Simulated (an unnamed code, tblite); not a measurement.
Cost and result up the ladder for BMe2(SiH3) (C₂H₉BSi) (13 atoms). Total charge 0; singlet. Geometry: PBE-D4/def2-SVP.

```xyz
13

B    -0.0573    0.1319   -0.1305
C     0.4719    0.2721   -1.6010
H    -0.1550    0.8975   -2.2702
H     0.7311   -0.6833   -2.1007
H     1.4474    0.8096   -1.4899
C    -1.1410    1.1162    0.4389
H    -2.1107    0.6200    0.1805
H    -1.1682    2.1054   -0.0651
H    -1.1562    1.2500    1.5389
Si    0.6522   -1.3375    1.0977
H     1.3801   -0.7289    2.2760
H     1.5963   -2.3159    0.4418
H    -0.4905   -2.1371    1.6835
```

The unnamed code on 4 threads of Arm Neoverse V2 on a shared host; xTB runs through tblite. Times are rough, summed over both states, and most runs start from the orbitals of an earlier one. PBE0-D4/def2-TZVP serves as the yardstick here, not as an exact answer. The other state is a triplet.

The xTB rows come from tblite.

xTB has no spin-polarisation term.

| level | functions | wall time |
| --- | --- | --- |
| GFN2-xTB | 30 | – |
| GFN1-xTB | 39 | – |
| PBE-D4/def2-TZVP | 184 | 3 s |
| PBE0-D4/def2-TZVP | 184 | 4.3 s |
| r2SCAN-D4/def2-TZVP | 184 | 6.5 s |

Estimate what each level gives for the vertical triplet (eV).


```csv
level,vertical triplet (eV),difference from PBE0-D4/def2-TZVP (eV)
GFN2-xTB,3.20,-0.58
GFN1-xTB,3.19,-0.60
PBE-D4/def2-TZVP,3.63,-0.15
PBE0-D4/def2-TZVP,3.79,0.00
r2SCAN-D4/def2-TZVP,3.62,-0.16
```
